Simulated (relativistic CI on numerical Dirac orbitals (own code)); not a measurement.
## Slater and spin-orbit integrals, Fl⁷⁹⁺

Method of calculation: Dirac-Coulomb-Breit CI, KLI orbitals optimised for each configuration, a model potential for QED, unscaled Slater integrals (own radial code, finite nucleus).

Slater integrals F^k, G^k are unscaled and averaged over j, outside the closed core [Ar] 3d10; ζ comes from projecting the Hamiltonian with its Breit term on Σ l·s of the shell.

- 4s2 4p5: ζ(4p) = 5.6166e+06 cm⁻¹; <r>(4p) = 0.2213, <r^2>(4p) = 0.05607 (bohr units).
- 4s2 4p4 4d: F^2(4p,4p) = 442560, ζ(4p) = 5.621e+06, F^2(4p,4d) = 438420, G^1(4p,4d) = 530780, G^3(4p,4d) = 340520, ζ(4d) = 586020 cm⁻¹; <r>(4p) = 0.2212, <r^2>(4p) = 0.05607, <r>(4d) = 0.2235, <r^2>(4d) = 0.05739 (bohr units).
- 4s2 4p4 4f: F^2(4p,4p) = 442410, ζ(4p) = 5.613e+06, F^2(4p,4f) = 455790, G^2(4p,4f) = 337390, G^4(4p,4f) = 253320, ζ(4f) = 134170 cm⁻¹; <r>(4p) = 0.2213, <r^2>(4p) = 0.05611, <r>(4f) = 0.2028, <r^2>(4f) = 0.04616 (bohr units).

Averages of the first 10 configurations, taken without configuration mixing, which lowers the lowest level and can move excited configurations by several eV; other configurations of the list can lie among them:

```tsv
Configuration	Parity	States	Average energy above the lowest level (eV)
4s2 4p5	odd	6	349.2
4s2 4p4 4d	even	150	1122.0
4s 4p6	even	2	1291.7
4s2 4p4 4f	odd	210	1578.2
4s 4p5 4d	odd	120	2056.1
4s 4p5 4f	even	168	2512.3
4s2 4p3 4d 4f	even	2800	2352.6
4s 4p4 4d2	even	1350	2826.5
4p6 4d	even	10	3010.3
4p6 4f	odd	14	3466.5
```

The calculation behind this took 2.4 s (wall time) on one thread of Arm Neoverse N1. The host was shared with other jobs, which can slow a run.
